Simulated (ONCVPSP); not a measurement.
## Ra (Z = 88), ONCV: configuration errors across variants

- Element: radium (Ra)
- Generator: ONCVPSP 4.0.1
- Type: optimised norm-conserving Vanderbilt (ONCV)
- Functional: PBE
- Relativity: non-relativistic
- Frozen core: [Xe] 4f14 5d10
- Valence charge: 10
- Reference configuration: 6s2 6p6 7s1 (charge +1)
- Partial waves: 6s+7s: rc 3.35 bohr, ncon 3, nbas 7, qcut 4.4 1/bohr, 2 projectors; 6p: rc 2.10 bohr, ncon 3, nbas 7, qcut 3.4 1/bohr, 1 projector; d scattering state at 0.05 Ha: rc 3.05 bohr, ncon 4, nbas 8, qcut 2.8 1/bohr, 2 projectors, debl 2.9 Ha
- Local potential: polynomial inside 2.00 bohr (lpopt 5, dvloc0 4 Ha)
- Core correction: none

All-electron excitation energies from the reference (eV): (1) 6s2 6p6 7s2 -4.944; (2) 6s2 6p6 7s0 9.151; (3) 6s2 6p6 7s1.5 -2.970; (4) 6s2 6p6 6d1 7s0 -0.187.

A true bound ghost makes a file unfit for plane-wave use even where its test errors are small: the radial tests pick states by their node count and pass the ghost by.

Errors AE − PS in meV (a dash: test not solved or not reliable):

```csv
change,(1),(2),(3),(4),bound ghosts,GHOST(+) flags above zero
base,0.0,+0.1,0.0,+3.9,none,none
"p: rc 1.4; local potential polynomial inside 1.40 bohr (lpopt 5, dvloc0 4 Ha)",+0.4,+1.9,+0.1,+6.2,"s, p",d
"p: rc 1.62; local potential polynomial inside 1.62 bohr (lpopt 5, dvloc0 4 Ha)",0.0,+0.2,0.0,+6.1,none,s
"p: rc 1.9; local potential polynomial inside 1.90 bohr (lpopt 5, dvloc0 4 Ha)",0.0,0.0,0.0,+5.0,none,none
p: rc 2.32,0.0,+0.2,0.0,+3.3,none,none
p: rc 2.5,0.0,+0.3,0.0,+3.3,none,none
p: rc 2.62,0.0,+0.4,0.0,+6.1,none,none
p: rc 3,+0.1,+0.8,0.0,+4.8,none,none
```

Give the same row for: p: rc 2.82.

+0.1, +0.6, 0.0, +4.2; bound ghosts: none; GHOST(+) flags above zero: none.

Cost: 9 timed runs behind this needed 4.1 to 4.2 s of wall time each (median 4.2 s), on one thread (processor not recorded).
